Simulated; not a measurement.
Consider the hydrogenolysis of the Si–S bond: `NC[SiH2]S` + H₂ → `NC[SiH3]` + H₂S.

Isolated molecules relaxed with PBE0-D4/def2-TZVP; ΔE leaves out vibrations. CCSD(T)/CBS is the MP2 limit (def2-TZVPP, def2-QZVPP) plus CCSD(T) − MP2 in def2-TZVPP, frozen cores. This one scheme is used for every species. Functionals use def2-TZVPP. B3LYP here is the variant with VWN-RPA as its local correlation; programs differ in this. One conformer a species, not always the lowest.

CCSD(T)/CBS gives +10.1 kcal/mol.

(1) Another level gave +9.4 kcal/mol. Which?
A. HF/def2-TZVPP
B. r2SCAN-D4/def2-TZVPP
C. B3LYP-D4/def2-TZVPP
D. CCSD/def2-TZVPP

Largest T1 diagnostic among the species: 0.010.

## Answers

(1) C. B3LYP-D4 9.4, r2SCAN-D4 11.1, HF/def2-TZVPP 4.6, CCSD/def2-TZVPP 7.7 kcal/mol.

In def2-TZVPP, CCSD(T) changes the Hartree–Fock value by +4.2 kcal/mol (the triples alone add +1.2 kcal/mol) and MP2 changes it by +6.6 kcal/mol. The D4 term adds +2.2 kcal/mol with B3LYP and +1.2 kcal/mol with PBE0; it sums over pairs of atoms, weighted by their polarisabilities, and B3LYP, whose exchange is more repulsive, gets the larger term.

CCSD(T)/CBS has its own doubt, a few kJ/mol and more with outer-core shells, so smaller differences from it don't rank the levels.

Wall-clock times of runs on species here (2 to 11 atoms): PBE0-D4/def2-TZVPP single point (4 runs), 0.05 to 2.6 s each; CCSD(T)/def2-TZVPP single point (4 runs), 0.1 to 89 s each. They ran on 2 to 4 threads of Arm Neoverse V1 or Arm Neoverse V2 (where recorded). Some hosts were shared with other jobs. The program was a development build.
